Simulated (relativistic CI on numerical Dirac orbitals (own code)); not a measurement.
# Bh¹⁹⁺: q coefficients and field-shift factors

Calculated at this level of theory: Dirac-Coulomb-Breit CI, orbitals from a KLI potential per configuration, derivatives by finite differences, unscaled Slater integrals, QED left out (own radial code, finite nucleus).

Configuration list (outside the closed core [Xe] 4f14 5d10): 5f8 6s2, 5f10, 5f9 6s. The list is cut by size and lacks configurations that can hold low levels.

With x = (α/α₀)² − 1 an excitation energy changes as ω = ω₀ + qx; K = 2q/ω₀ is the relative enhancement. Terms are leading LS components, so labels can repeat. The field-shift factor is F = δν/δ⟨r²⟩ for the transition from the lowest level.

Lowest level 5f8 6s2 7F_6.

```csv
Level,ω₀ (cm⁻¹),q (cm⁻¹),F (GHz/fm²)
5f8 6s2 5D_4,7626.7,-4999,-2.54
5f8 6s2 5D_2,20825.2,1626,3.35
5f8 6s2 7F_5,21379.2,26370,20.3
5f8 6s2 7F_3,27341.4,25650,20.4
5f8 6s2 7F_0,31764.4,17660,14.6
5f8 6s2 7F_6,33131.2,9590,10.4
5f8 6s2 7F_1,34261.0,29840,23.7
5f8 6s2 7F_4,43073.8,16140,16
5f8 6s2 5L_10,47572.8,16950,17.7
5f8 6s2 3I_7,48557.1,15290,16.6
5f8 6s2 5H_5,52997.0,20260,20.1
5f8 6s2 7F_4,53821.7,44440,36
5f8 6s2 3K_8,54289.4,17470,18.7
```

At this charge energies of transitions that change n are usually good to better than 1 %, and those within a shell (Δn = 0) to a few per cent. Terms inside the open d or f shell come out 10 to 20 % too wide with unscaled integrals.

(1) Which transition from the lowest level has the largest |K|?

## Answers

(1) 5f8 6s2 7F_5 at 21379.2 cm⁻¹, K = 2.47.
